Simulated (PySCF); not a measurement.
## Electron correlation in Cf⁹⁶⁺ (californium, charge +96)

1s2, closed-shell 1S. All numbers are calculated (PySCF 2.14, no relativity, point nucleus, in an even-tempered Gaussian basis (15 s from 380 bohr⁻², ratio 2.2; 7 p from 570 bohr⁻², ratio 2.4; 4 d from 1700 bohr⁻², ratio 2.4; 3 f from 2600 bohr⁻², ratio 2.4; 3 g from 3900 bohr⁻², ratio 2.4)). Frozen: nothing; 2 electrons correlated; the 11 highest virtual orbitals of each spin left out.

With two correlated electrons CCSD is exact within the correlated space (frozen core and kept virtual orbitals).

| level | correlation energy (mhartree) |
| --- | --- |
| CCSD | -45.86 |

Diagnostics: T1 = 2.2e-07, D1 = 0.0000, largest double amplitude 0.000.

A non-relativistic calculation at this Z misses sizeable relativistic shifts.

Cost of the coupled-cluster step: of the order of 5 core-seconds, for 2 correlated electrons.

Iterations:

```
CC2 = 0
CCSD nocc = 1, nmo = 93
frozen orbitals [93, 94, 95, 96, 97, 98, 99, 100, 101, 102, 103]
max_cycle = 100
direct = 0
conv_tol = 1e-08
conv_tol_normt = 1e-06
diis_space = 8
diis_start_cycle = 0
Init t2, MP2 energy = -9542.90260211625  E_corr(MP2) -0.0457423829668967
Init E_corr(CCSD) = -0.0457423829668967
cycle = 1  E_corr(CCSD) = -0.0458638885958169  dE = -0.000121505629  norm(t1,t2) = 5.57987e-06
cycle = 2  E_corr(CCSD) = -0.0458645496049504  dE = -6.61009133e-07  norm(t1,t2) = 3.32116e-08
cycle = 3  E_corr(CCSD) = -0.0458645513740988  dE = -1.76914849e-09  norm(t1,t2) = 2.15283e-10
CCSD converged
E(CCSD) = -9542.902724284661  E_corr = -0.04586455137409884
```

At this charge a non-relativistic calculation is a model, useful for the Z dependence of the correlation energy.
